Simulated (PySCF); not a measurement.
C₆H₆O, SMILES C(#C)C1OCC=1C. Heavy atoms are numbered as in [CH:1]#[C:2][C:3]1=[C:4]([CH3:5])[CH2:6][O:7]1. Hydrogens are named by the atom that carries them.

Coordinates come from a r2SCAN-D4/def2-SVP optimisation. The structure was generated by enumeration, and PubChem lists no compound with its InChIKey, so it may never have been made.

Calculation: PySCF with PBE/def2-TZVP.

ESP charges are fitted to the potential on shells at 1.4 to 2.0 van der Waals radii. Atomic charges (e), one atom of each kind:

```csv
atom,ESP fit,Mulliken,IAO,Löwdin
C1 (CH),-0.49,-0.12,-0.21,-0.06
C2,0.16,0.07,-0.04,-0.07
C3,0.03,-0.02,0.16,-0.24
C4,0.18,-0.12,-0.06,-0.17
C5 (CH3),-0.73,-0.34,-0.44,-0.28
C6 (CH2),-0.03,0.00,-0.06,-0.22
O7,-0.27,-0.24,-0.36,0.23
H on C1,0.32,0.17,0.21,0.13
H on C5,0.20,0.13,0.16,0.13
H on C6,0.10,0.11,0.16,0.13
```

Computed Mayer and Wiberg (Löwdin basis) orders of the bonds:
| bond | Mayer | Wiberg |
|---|---|---|
| C1–C2 | 2.65 | 2.85 |
| C2–C3 | 1.35 | 1.35 |
| C3–C4 | 1.64 | 1.63 |
| C4–C5 | 0.94 | 1.33 |
| C4–C6 | 1.07 | 1.16 |
| C3–O7 | 1.12 | 1.45 |
| C6–O7 | 1.01 | 1.31 |
